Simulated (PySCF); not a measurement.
F3Te, charge +1, singlet, geometry from GFN2-xTB (core potentials on Te).

Input for PySCF:
```python
from pyscf import gto, scf, dft, solvent

mol = gto.M(
    atom='''
Te   -0.065682    0.124018    0.330166
F    -1.180956   -1.063088   -0.586374
F     0.108477    1.207483   -1.182736
F     1.451977   -0.860943   -0.138515
''',
    basis='def2-svp',
    ecp={'Te': 'def2-svp'},
    charge=1,
    spin=0,
    verbose=4,
)

mf = dft.RKS(mol)
mf.xc = 'm062x'
mf = mf.PCM()
mf.with_solvent.method = 'IEF-PCM'
mf.with_solvent.eps = 1.8819
mf.with_solvent.lebedev_order = 11
mf.kernel()
```

Question: Predict the nuclear repulsion energy from M062X/def2-SVP, IEF-PCM(n-hexane) (PySCF).

Answer: 231.4825 Eh

Question: Estimate the HOMO-LUMO gap that M062X/def2-SVP, IEF-PCM(n-hexane) returns for this input.

Answer: 10.97 eV
